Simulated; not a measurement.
Species: neutral split-vacancy SnV centre in a small H-ended diamond cluster (C24H30Sn), charge 0, gas phase. Level: PBE-D3(BJ)/def2-SVP. def2 core potentials replace the inner electrons of Sn. 1 Ha = 627.51 kcal/mol.

| state | geometry | total energy (Ha) | <S²> |
|---|---|---|---|
| restricted singlet | restricted singlet | -1144.94754 | 0.00 |
| broken-symmetry singlet | restricted singlet | -1144.96075 | 0.97 |
| triplet | triplet | -1144.96962 | 2.01 |

Question: How much does spin polarisation lower the singlet? Give singlet minus triplet from the broken-symmetry energy, then after Yamaguchi's approximate spin projection, and say which state lies lower.

Answer: Restricted minus broken-symmetry singlet: 8.3 kcal/mol. The restricted solution is unstable to spin polarisation and non-aufbau: its lowest empty level lies 0.44 eV below its highest filled one. Broken-symmetry singlet minus triplet: 5.57 kcal/mol. The projection scales this by <S²>T / (<S²>T − <S²>BS) = 2.01 / 1.04 = 1.93, which gives 10.8 kcal/mol, so the triplet lies lower at this level. The projection assumes that the triplet alone contaminates the singlet, and the two geometries differ; the broken-symmetry state wasn't relaxed, which puts the singlet too high.
